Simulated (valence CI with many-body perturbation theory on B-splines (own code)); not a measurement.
Results of a calculation; reference values are marked as such.
## Hyperfine factors and g values of Fr IV

Level of theory: valence CI with perturbative core correlation (CI+MBPT): six valence electrons over a frozen Dirac-Fock core [Xe] 4f14 5d10, radial functions for each j: 9 s, 9 p, 8 d, 6 f, 3 g, 1 h, with the one-electron correlation potential Σ1, the two-electron term Σ2, the three-electron term Σ3, Breit, model QED; selected CI, second order for the rest, scaled by the run's own slope (own B-spline code, finite nucleus).

No measured spectrum was set against this ion. As an estimate, levels hold to about 250 cm⁻¹ or 0.2 % of their energy and the worst to 1 %, as in measured heavy ions of charge 2 to 7. Among the levels kept, up to 820 cm⁻¹ of a level comes from second order outside the variational space, and about a tenth of that is noise between levels of different J, which matters for small intervals.

A/g_I is the dipole constant over the nuclear g factor μ/I (μ in nuclear magnetons, uniformly magnetised nucleus), B/Q the quadrupole constant per barn. Both hold the static response of the core; the bare values leave it out. Large factors of s and p1/2 electrons are usually good to 5 to 10 %; those of open d and f shells near neutrality can be off by tens of per cent, and small factors of p3/2, d and f electrons come from cancelling terms and can be off by a factor of two or in sign, in half-filled shells by more. B is blank for J = 1/2, where it vanishes, and for nearly pure S terms. Energies count from the lowest level. Levels with J = 0 are left out.

Levels are named by their leading jj configuration (3d3/2^4 stands for four electrons in 3d with j = 3/2), which in mixed levels can hold well under half, so a name can repeat and another be missing. Letters in brackets count levels of one name in rising energy.

| Level | E (cm⁻¹) | g | A/g_I (MHz) | A/g_I bare | B/Q (MHz/b) | B/Q bare |
| --- | --- | --- | --- | --- | --- | --- |
| (6s^2 6p1/2^2 6p3/2^2) J=2 | 0.0 | 1.375 | 1620 | 1210 | 1940 | 1710 |
| (6s^2 6p1/2 6p3/2^3) J=1 | 40149 | 1.502 | -5880 | -5800 | -2560 | -2210 |
| (6s^2 6p1/2 6p3/2^3) J=2 | 46628 | 1.125 | 9300 | 8530 | -7150 | -6190 |
| (6s^2 6p1/2^2 6p3/2 6d3/2) J=2 | 126997 | 1.090 | 1610 | 1270 | 84.7 | 57.9 |
| (6s^2 6p1/2^2 6p3/2 6d3/2) J=1 | 129010 | 1.230 | -649 | -914 | -1050 | -808 |
| (6s^2 6p1/2^2 6p3/2 6d3/2) J=3 | 129256 | 1.246 | 662 | 377 | 2040 | 1640 |
| (6s^2 6p1/2^2 6p3/2 6d5/2) J=2 | 131908 | 1.327 | 6330 | 5720 | -3240 | -2830 |
| (6s^2 6p1/2^2 6p3/2 6d5/2) J=4 | 132400 | 1.317 | 278 | 78.7 | 2700 | 2040 |
| (6s^2 6p1/2^2 6p3/2 7s) J=2 | 137884 | 1.609 | 8400 | 7530 | 3490 | 2980 |
| (6s^2 6p1/2^2 6p3/2 7s) J=1 | 138227 | 1.239 | -5410 | -5330 | 1560 | 1320 |
| (6s^2 6p1/2^2 6p3/2 6d5/2) J=3 | 144840 | 1.111 | 621 | 495 | 2370 | 1890 |
| (6s^2 6p1/2^2 6p3/2 6d5/2) J=1 | 149309 | 1.112 | -2220 | -2120 | 827 | 682 |
| (6s 6p1/2^2 6p3/2^3) J=2 | 151012 | 1.450 | 17400 | 15900 | -3400 | -2900 |
| (5f5/2 6s^2 6p1/2^2 6p3/2) J=3 | 156807 | 0.984 | 448 | 402 | -1300 | -1260 |
| (6s^2 6p1/2 6p3/2^2 6d3/2) J=1 [a] | 158259 | 1.103 | -11200 | -10600 | -349 | -269 |
| (5f5/2 6s^2 6p1/2^2 6p3/2) J=4 | 158773 | 1.194 | 377 | 326 | 327 | 66.8 |
| (5f5/2 6s^2 6p1/2^2 6p3/2) J=2 | 161137 | 0.972 | 342 | 412 | -1900 | -1670 |
| (5f7/2 6s^2 6p1/2^2 6p3/2) J=5 | 161745 | 1.258 | 274 | 191 | 1390 | 826 |
| (5f5/2 6s^2 6p1/2^2 6p3/2) J=1 | 162372 | 0.324 | -156 | 429 | 112 | 23.7 |
| (5f7/2 6s^2 6p1/2^2 6p3/2) J=3 | 163064 | 1.193 | 54.9 | 132 | -3340 | -3030 |
| (6s^2 6p1/2 6p3/2^2 6d3/2) J=2 | 165127 | 1.006 | 5390 | 4910 | -3980 | -3430 |
| (6s^2 6p1/2 6p3/2^2 6d5/2) J=3 | 166876 | 1.234 | 482 | 330 | -1100 | -1000 |
| (6s^2 6p1/2 6p3/2^2 6d3/2) J=1 [b] | 167011 | 0.882 | 9980 | 9250 | -1550 | -1310 |
| (6s^2 6p1/2 6p3/2^2 6d5/2) J=4 | 168897 | 1.248 | -1060 | -1060 | 3030 | 2420 |
| (6s^2 6p1/2 6p3/2^2 6d3/2) J=3 | 169090 | 1.184 | 937 | 730 | 522 | 368 |
| (6s^2 6p1/2^2 6p3/2 7p1/2) J=1 | 169833 | 1.531 | -60.6 | -540 | 1860 | 1590 |
| (6s^2 6p1/2^2 6p3/2 7p1/2) J=2 | 170305 | 1.283 | 2740 | 2240 | 3530 | 3010 |
| (5f7/2 6s^2 6p1/2^2 6p3/2) J=4 | 170681 | 1.059 | 547 | 500 | 1550 | 1080 |
| (6s^2 6p1/2 6p3/2^2 6d5/2) J=1 | 172845 | 1.053 | 17700 | 16500 | 268 | 227 |
| (5f7/2 6s^2 6p1/2^2 6p3/2) J=2 | 172868 | 0.964 | -69.3 | 203 | -52.9 | -231 |
| (6s^2 6p1/2 6p3/2^2 6d3/2) J=4 | 173513 | 1.173 | 4200 | 3770 | 569 | 453 |

Timing: the run behind this took 31 min of wall time on one thread of Intel Xeon at 2.3 GHz. The host was shared, so the time is rough.
